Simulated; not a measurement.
Consider the substitution at a C–S bond: `C[S][Al]([F])[Cl]` + `COCCO` → `COCCOC` + `[F][Al]([SH])[Cl]`.

Isolated molecules relaxed with PBE0-D4/def2-TZVP; ΔE leaves out vibrations. CCSD(T)/CBS is the MP2 limit (def2-TZVPP, def2-QZVPP) plus CCSD(T) − MP2 in def2-TZVPP, frozen cores. Functionals use def2-TZVPP. B3LYP here is the variant with VWN-RPA as its local correlation; programs differ in this. One conformer a species, not always the lowest.

`C[S][Al]([F])[Cl]`:

Cartesian coordinates in Å:
```
C 0.745 1.124 0.490
S -0.725 0.192 1.050
Al -0.900 -1.280 -0.500
F 0.183 -1.287 -1.736
Cl -2.412 -2.702 -0.476
H 1.151 0.726 -0.438
H 0.454 2.162 0.342
H 1.503 1.065 1.270
```

`COCCO`:

```xyz
13

C     1.367   -1.234   -0.672
O     0.103   -0.781   -0.274
C     0.154    0.435    0.433
C    -1.267    0.871    0.681
O    -1.965    1.078   -0.522
H     1.227   -2.168   -1.217
H     2.016   -1.422    0.194
H     1.866   -0.508   -1.328
H     0.682    1.195   -0.161
H     0.689    0.308    1.387
H    -1.270    1.819    1.225
H    -1.770    0.120    1.307
H    -1.831    0.287   -1.054
```

`COCCOC`:

Cartesian coordinates in Å:
```
C -0.639 1.686 -1.371
O 0.714 1.317 -1.262
C 1.115 0.944 0.029
C 0.812 -0.490 0.391
O -0.559 -0.652 0.651
C -0.889 -1.976 0.962
H -1.313 0.843 -1.195
H -0.889 2.484 -0.658
H -0.784 2.063 -2.385
H 2.201 1.076 0.062
H 0.671 1.610 0.784
H 1.402 -0.765 1.281
H 1.127 -1.147 -0.435
H -0.354 -2.324 1.858
H -0.652 -2.657 0.133
H -1.961 -2.014 1.155
```

`[F][Al]([SH])[Cl]`:

Cartesian coordinates in Å:
```
F 1.545 -0.288 -1.511
Al 0.530 0.028 -0.266
S -1.509 -0.658 -0.407
Cl 1.243 1.067 1.384
H -1.808 -0.148 0.801
```

```csv
level,ΔE (kJ/mol),difference from CCSD(T)/CBS
PBE-D4,32.7,-0.9
PBE0-D4,33.0,-0.6
ωB97M-V,30.3,-3.3
B2PLYP,29.8,-3.8
PBE,33.2,-0.4
r2SCAN,32.1,-1.5
PBE0,33.5,-0.1
B3LYP,28.6,-5.0
HF/def2-TZVPP,24.1,-9.5
MP2/def2-TZVPP,33.2,-0.4
SCS-MP2/def2-TZVPP,30.0,-3.6
MP2/def2-QZVPP,36.4,2.8
SCS-MP2/def2-QZVPP,33.3,-0.3
HF/CBS(def2),24.3,-9.3
MP2/CBS(def2),38.6,5.0
CCSD/CBS(def2),32.7,-0.9
CCSD(T)/CBS,33.6,0
```

Largest T1 diagnostic among the species: 0.011.

In def2-TZVPP, CCSD(T) changes the Hartree–Fock value by +4.1 kJ/mol (the triples alone add +1.0 kJ/mol) and MP2 changes it by +9.2 kJ/mol.

CCSD(T)/CBS has its own doubt, a few kJ/mol and more with outer-core shells, so smaller differences from it don't rank the levels.

Wall-clock times of runs on species here (5 to 16 atoms): PBE0-D4/def2-TZVPP single point (4 runs), 2.4 to 15 s each on 2 to 4 threads, plus one NVIDIA H100 GPU for one of the runs; B97M-V/def2-TZVPP single point (3 runs), 4.6 to 12 s each on 2 to 4 threads, plus one NVIDIA H100 GPU for one of the runs; PBE0-D4/def2-TZVP relaxation (4 runs), 14 s to 4.9 min each on 2 to 4 threads, plus one NVIDIA H100 GPU for 2 of the runs; PBE0-D4/def2-TZVP vibrational analysis (3 runs), 66 s to 2.6 min each on 2 to 4 threads, plus one NVIDIA H100 GPU for one of the runs. The processor was AMD EPYC 7R13 (where recorded). Some hosts and some GPUs were shared, so the times are rough. The program was a development build.
